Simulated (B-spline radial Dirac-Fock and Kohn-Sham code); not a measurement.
## Auger decay of the 2p3/2 hole in Fm³⁺

System: the Fm³⁺ ion, [Rn] 5f11.

Method: a relativistic independent-particle model: LDA orbitals of the hole state, radiative multipoles to third order, Auger rates from the Coulomb interaction with a continuum orbital, Dirac-Fock energies. Computed with a radial finite-basis atomic code. Kinetic energies are configuration averages from the vacuum level; the two-hole energies are estimated from single-hole states.

```csv
transition,kinetic energy (eV),width (meV),share (%)
L3-M1M3,8114.1,161,3.2
L3-M2M3,8529.0,277,5.5
L3-M1M5,9017.5,63.2,1.3
L3-M2M5,9439.3,85.5,1.7
L3-M3M3,9905.1,291,5.8
L3-M3M4,10557.9,333,6.6
L3-M3M5,10826.2,403,8.0
L3-M4M4,11205.9,44.7,0.9
L3-M4M5,11466.9,872,17.3
L3-M5M5,11732.0,533,10.6
L3-M2N3,12608.9,48.9,1.0
L3-M3N1,13400.6,44.0,0.9
L3-M3N2,13598.4,68.2,1.4
L3-M3N3,13981.4,126,2.5
L3-M3N4,14291.2,80.1,1.6
L3-M3N5,14359.8,95.3,1.9
L3-M4N3,14639.4,53.5,1.1
L3-M5N3,14900.5,73.1,1.4
L3-M4N5,15018.5,146,2.9
L3-M5N4,15210.8,177,3.5
L3-M5N5,15280.6,207,4.1
L3-M5N6,–,55.8,1.1
L3-M5N7,–,47.0,0.9
L3-M5O5,16172.1,43.1,0.9
```

A dash stands for an energy that rests on an unreliable hole state.

The listed channels hold 86 % of the non-radiative rate. Summed by principal shells, of 5.05 eV in all: LMM 61.6 %, LMN 27.8 %, LMO 5.9 %, LNN 2.9 %, LNO 1.2 %, LMP 0.4 %.
